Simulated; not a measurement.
Reactions of `N[SiH2]O[SiH](N)O`.

Gas-phase electronic energies from the program, PBE0-D4/def2-TZVP geometries. CBS: MP2 limit from def2 TZ/QZ plus the TZ coupled-cluster correction, frozen cores. This one scheme is used for every species. DFT in def2-TZVPP. For Ge outer-core shells are correlated without core-valence functions, which leaves a few kJ/mol of doubt a bond. Scalar relativity is left out up to krypton. One conformer a species, not always the lowest.

| reaction | CCSD(T)/CBS(def2) (kJ/mol) |
| --- | --- |
| `N[SiH2]O[SiH](N)O` + `N[SiH](F)S` → `N[SiH2]S[SiH](N)F` + `N[SiH](O)O` | 54 |
| `N[SiH2]O[SiH](N)O` + CH₄ → `C[SiH2]N` + `N[SiH](O)O` | 136 |
| `N[SiH2]O[SiH](N)O` + `NC[SiH3]` → `N[SiH2]C(N)[SiH3]` + `N[SiH](O)O` | 131 |
| `N[SiH2]O[SiH](N)O` + `[OH][GeH3]` → `N[SiH2][O][GeH3]` + `N[SiH](O)O` | ? |
| `N[SiH2]O[SiH](N)O` + `C=CS` → `C=CS[SiH2]N` + `N[SiH](O)O` | 61 |

Problem. Fill in the missing values. (Best estimate.)

Solution. The calculation gave: `N[SiH2]O[SiH](N)O` + `[OH][GeH3]` → `N[SiH2][O][GeH3]` + `N[SiH](O)O`: +6.2 kJ/mol.

Largest T1 diagnostic: 0.012, for `C=CS`.

Wall times of runs on species here: PBE0-D4/def2-TZVP vibrational analysis (7 runs), 1.7 s to 1.7 min each. They ran on 2 to 4 threads of various AMD EPYC, Arm Neoverse and Intel Xeon processors (where recorded). Some shared hosts; development build.
